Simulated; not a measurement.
Spin states of H4Si2 ([SiH3][SiH]). Each multiplicity (1, 3) was relaxed separately, from its own r2SCANh/def2-TZVP geometry; that of the singlet:

```xyz
6

Si    -0.5992     0.0640     0.0090
Si     1.6253     0.8763    -0.0595
H     -0.7941    -0.7460     1.2434
H     -1.6229     1.1386    -0.0056
H     -0.8371    -0.8191    -1.1665
H      2.2281    -0.5138    -0.0208
```

Charge 0. Energies are electronic, without zero-point terms. Only these multiplicities were tried. The multiplicity alone is fixed; the spatial state is the one that the search reached.

Task: Which multiplicity is lowest with frozen-core CCSD(T)/def2-TZVP (restricted for the singlet, unrestricted otherwise), and by how much?

Result: Singlet < triplet. The singlet lies lowest; the triplet follows 12.7 kcal/mol above it.

```
state    ΔE (kcal/mol)  <S²> of the reference  point group     bonding  Hessian
-------  -------------  ---------------------  -----------  ----------  -------
singlet            0.0                   0.00           Cs  same bonds  minimum
triplet           12.7                   2.01           Cs  same bonds  minimum
```

- singlet: Distances (Å): Si1–Si2 2.398, Si1–H3 1.489, Si1–H4 1.485, Si1–H5 1.489, Si2–H6 1.520; angles (°): Si2–Si1–H3 109.5, Si2–Si1–H4 113.8, Si2–Si1–H5 109.3, H3–Si1–H4 108.0, H3–Si1–H5 108.2, H4–Si1–H5 108.0, Si1–Si2–H6 89.4.
- triplet: Bond lengths (Å): Si1–Si2 2.332, Si1–H3 1.484, Si1–H4 1.481, Si1–H5 1.484, Si2–H6 1.489; angles (°): Si2–Si1–H3 111.2, Si2–Si1–H4 106.9, Si2–Si1–H5 111.2, H3–Si1–H4 109.4, H3–Si1–H5 108.8, H4–Si1–H5 109.3, Si1–Si2–H6 122.0.

singlet: The log notes that the restricted HF determinant, a minimum among restricted ones, is lowered by spin polarisation, as is common in HF with low-lying triplets, stretched bonds or diradicals.
